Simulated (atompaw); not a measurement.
Varying the PAW (atompaw) potential for Ba

Base potential:

atompaw 4.2.0.5 input, output lines left out:

```
Ba 56
GGA-PBE loggrid 2001 logderivrange -5 5 251
6 6 5 0 0 0
6 0 0
6 1 0
5 2 0
0 0 0
c
c
c
c
v
v
c
c
c
v
v
c
c
v
2
3.00 2.65 2.95 2.90
n
n
y
0.3
n
custom rrkj gramschmidtortho besselshape
3 0 ultrasoft
1.85
3.00
2.35
3.00
3.00
3.00
```

All-electron outer shells of the reference configuration (PBE, non-relativistic, ld1.x):

| shell | level (eV) | outermost node (bohr) | outermost maximum (bohr) |
| --- | --- | --- | --- |
| 4d | -105.53 | 0.32 | 0.70 |
| 5s | -43.33 | 0.83 | 1.53 |
| 5p | -30.77 | 0.87 | 1.69 |
| 5d | -13.41 | 0.99 | 2.25 |
| 6s | -11.89 | 2.01 | 3.71 |
| 6p | -8.95 | 2.28 | 4.32 |

Cutoffs, loose and tight: the cutoffs (Ry, on a coarse ladder) from which the occupation-weighted sum of valence levels, in a spherical-Bessel basis at the reference potential, stays within 10 and 1 mRy of its value at 400 Ry. They see the waves, projectors and local potential, not the compensation charge or the core. A dash means not determined.

| change | outcome | cutoff, loose | cutoff, tight | bound ghosts |
| --- | --- | --- | --- | --- |
| base | generated, no UPF (negative core plus compensation charge) | 15 Ry | 25 Ry | none |
| scalar-relativistic | generated | 15 Ry | 25 Ry | none |
| waves 5s (bound); 6s (bound); 5p (bound); 6p (bound); 5d (bound); 5d channel at 0.3 Ry; augmentation besselshape compensation charge, radius 2.65 bohr; PAW radius 3.00 bohr; waves and projectors: bloechl | generated | 21 Ry | 25 Ry | none |
| augmentation sinc compensation charge, radius 2.65 bohr; PAW radius 3.00 bohr; waves and projectors: custom rrkj gramschmidtortho | generated | 15 Ry | 25 Ry | none |
| core correction smooth core density matched at 2.72 bohr | generated, no UPF (negative core plus compensation charge) | 15 Ry | 25 Ry | none |
| wave 5d channel at 0.3 Ry: rc 3.00 bohr becomes 5d channel at -0.85 Ry: rc 3.00 bohr | generated, no UPF (negative core plus compensation charge) | 15 Ry | 25 Ry | none |
| reference 5s2 5p6 5d0 6s1.75 6p0.25 | failed: atompaw: The overlap operator has at least one negative eigenvalue! | – | – | – |
| wave 6s (bound): rc 3.00 bohr becomes 6s (bound): rc 2.68 bohr | generated, no UPF (negative core plus compensation charge) | 15 Ry | 25 Ry | none |

Run times: 8 timed runs behind this (1 unconverged or failed) lasted 0.4 to 2.2 s of wall time each (median 0.44 s), on one thread (processor not recorded).
